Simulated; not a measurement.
A set of 12 reactions (group exchange), with CCSD(T)/CBS values in kJ/mol:

```csv
reaction,ΔE
`C[SiH2][Al]([CH3])[OH]` + `CNCO` → `CNC(C)O` + `[CH3][Al]([OH])[SiH3]`,15.9
`CCOC(C)OC(C)=O` + CH₄ → `CC(=O)OC(C)C` + `CCO`,-0.5
`O[SiH2][AlH2]` + `[OH][SnH3]` → `O[SiH2][SnH2][OH]` + `[AlH3]`,-24.6
`N[Si](O)(Cl)Cl` + `[SbH3]` → `N[Si](O)(Cl)[SbH2]` + HCl,68.7
`[CH3][AlH][O][SiH2]O` + CH₄ → `[CH3][AlH][O][SiH2]C` + H₂O,111.1
`C[SiH2]N[SiH2]O` + `F[SiH2]Cl` → `O[SiH2][SiH](F)Cl` + `C[SiH2]N`,94.6
`[OH][GeH2][CH2]Cl` + `C=COC` → `C=COCCCl` + `[OH][GeH3]`,16.9
`C[BH][SbH2]` + `C=COCO` → `O[BH][SbH2]` + `C=COCC`,-159.6
`O[SiH2][AlH2]` + `CCSCN` → `NC[S][AlH2]` + `CC[SiH2]O`,-154.6
`C[CH]([GeH3])Br` + `OBF` → `O[B](F)[GeH3]` + `CCBr`,-2.9
`[AlH2][C]1(Cl)C[SiH2]1` + `BOB[SiH3]` → `BOB[SiH2][AlH2]` + `ClC1C[SiH2]1`,5.1
`CS[SiH2][SeH]` + `[SnH4]` → `[SeH][SnH3]` + `CS[SiH3]`,-13.2
```

Gas-phase electronic energies from the program, PBE0-D4/def2-TZVP geometries. CCSD(T)/CBS adds triple-zeta CCSD(T) − MP2 to the extrapolated MP2 energy (def2 sets, frozen cores). This one scheme is used for every species. DFT in def2-TZVPP. def2 core potentials past Kr. For Br, Ge, Sb, Se, Sn outer-core shells are correlated without core-valence functions, which leaves a few kJ/mol of doubt a bond. Scalar relativity is left out up to krypton. Each species was taken in one conformer, which may not be the lowest. Close contacts that the SMILES don't draw, and that count in the energies: Cl···Al 2.46 Å in `[AlH2][C]1(Cl)C[SiH2]1`.

Problem. Give the mean, mean absolute and largest difference (level minus CCSD(T)/CBS, kJ/mol) for: PBE-D4, r2SCAN-D4, PBE0-D4, ωB97X-V, PBE, r2SCAN, PBE0, MP2/def2-TZVPP, SCS-MP2/def2-TZVPP, CCSD(T)/def2-TZVPP, HF/def2-QZVPP, SCS-MP2/def2-QZVPP, HF/CBS(def2), CCSD/CBS(def2). (Estimate.)

Solution. The program gave:
| level | mean | mean absolute | largest |
| --- | --- | --- | --- |
| PBE-D4 | -3.0 | 9.2 | -24.0 |
| r2SCAN-D4 | 0.2 | 5.4 | -10.2 |
| PBE0-D4 | -1.6 | 6.9 | -17.1 |
| ωB97X-V | 1.2 | 4.8 | 8.9 |
| PBE | -3.3 | 9.1 | -26.4 |
| r2SCAN | 0.1 | 5.6 | -11.2 |
| PBE0 | -1.9 | 7.2 | -19.6 |
| MP2/def2-TZVPP | 2.6 | 4.7 | 10.0 |
| SCS-MP2/def2-TZVPP | 3.0 | 4.3 | 10.2 |
| CCSD(T)/def2-TZVPP | 2.1 | 2.7 | 5.9 |
| HF/def2-QZVPP | 3.9 | 9.2 | 25.7 |
| SCS-MP2/def2-QZVPP | 1.9 | 4.0 | 9.1 |
| HF/CBS(def2) | 3.9 | 9.2 | 25.7 |
| CCSD/CBS(def2) | 0.0 | 1.3 | 2.8 |

The largest T1 diagnostic in the set is 0.017, for `BOB[SiH2][AlH2]` (customary mark 0.02).

CCSD(T)/CBS is a level of theory with its own doubt, and the functionals carry their triple-zeta basis error, so these figures describe this set and don't rank the functionals.

Wall times of runs on species here (2 to 21 atoms): PBE-D4/def2-TZVPP single point (46 runs), 0.25 to 7.5 s each on 2 to 6 threads, plus one NVIDIA H100 GPU for 4 of the runs; wB97X-V/def2-TZVPP single point (46 runs), 0.5 to 19 s each on 2 to 6 threads, plus one NVIDIA H100 GPU for 4 of the runs; PBE0-D4/def2-TZVP relaxation (46 runs), 0.65 s to 2.9 min each on 2 to 6 threads, plus one NVIDIA H100 GPU for 6 of the runs; PBE0-D4/def2-TZVP vibrational analysis (33 runs), 0.8 s to 4.7 min each on 2 to 4 threads. They ran on various AMD EPYC, Arm Neoverse and Intel Xeon processors (where recorded). Some hosts and some GPUs were shared, and the program was a development build.
